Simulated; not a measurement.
Species: Cm62+. Configuration: [Ar] 3d10 4s2 4p4.

All-electron calculation, Dirac Kohn-Sham, exchange-only PBE, spin-unpolarised, spherical densities, finite nucleus; open shells fill j = l - 1/2 first; Fermi nuclear charge, rms radius 5.8153 fm. Program: a radial shooting solver on a logarithmic mesh with Libxc functionals.

Energy parts (eV):
| part | energy |
|---|---|
| total | -764426.25 |
| kinetic | 978713.30 |
| electron-nucleus | -1859995.99 |
| Hartree | 126769.59 |
| exchange | -9913.16 |

Orbitals (lengths in bohr, moments of r in powers of bohr; r(90%) holds 90 % of the orbital's charge):
| orbital | occ. | eigenvalue (eV) | <r^4> | <r^2> | <r> | r(90%) | small-component weight |
|---|---|---|---|---|---|---|---|
| 1s1/2 | 2 | -132144.5 | 1.560e-07 | 0.0002319 | 0.01281 | 0.0238 | 1.41e-01 |
| 2s1/2 | 2 | -28119.04 | 0.00002054 | 0.003380 | 0.05283 | 0.0839 | 3.35e-02 |
| 2p1/2 | 2 | -27326.89 | 0.00001154 | 0.002302 | 0.04248 | 0.0723 | 3.37e-02 |
| 2p3/2 | 4 | -22574.03 | 0.00002340 | 0.003452 | 0.05322 | 0.0865 | 2.80e-02 |
| 3s1/2 | 2 | -9813.951 | 0.0006830 | 0.02128 | 0.1359 | 0.201 | 1.19e-02 |
| 3p1/2 | 2 | -9459.277 | 0.0005687 | 0.01894 | 0.1271 | 0.192 | 1.19e-02 |
| 3p3/2 | 4 | -8309.650 | 0.0009246 | 0.02447 | 0.1452 | 0.217 | 1.03e-02 |
| 3d3/2 | 4 | -7766.430 | 0.0005643 | 0.01811 | 0.1245 | 0.193 | 1.01e-02 |
| 3d5/2 | 6 | -7535.258 | 0.0006460 | 0.01955 | 0.1298 | 0.199 | 9.73e-03 |
| 4s1/2 | 2 | -4757.402 | 0.009528 | 0.08276 | 0.2707 | 0.384 | 5.44e-03 |
| 4p1/2 | 2 | -4598.999 | 0.009076 | 0.08003 | 0.2651 | 0.381 | 5.37e-03 |
| 4p3/2 | 2 | -4202.391 | 0.01294 | 0.09607 | 0.2909 | 0.415 | 4.84e-03 |

The highest occupied level is 4p3/2 at -4202.4 eV. The density falls to 0.001 e/bohr^3 at r = 0.74 bohr. For comparison, the ionisation energy in NIST's Atomic Spectra Database is 4239 eV (theoretical). In exact Kohn-Sham theory the highest level is minus the ionisation energy, but local and semilocal functionals leave it too shallow, through self-interaction and a potential that decays too fast; potentials with the right tail come closer. The electron density at the nucleus is 8.682e+06 e/bohr^3.

Beside tabulated values, note that spin-unpolarised runs miss the spin-polarisation part of the exchange energy of open shells.

The calculation behind this took 0.07 s of wall time on one thread (processor not recorded).
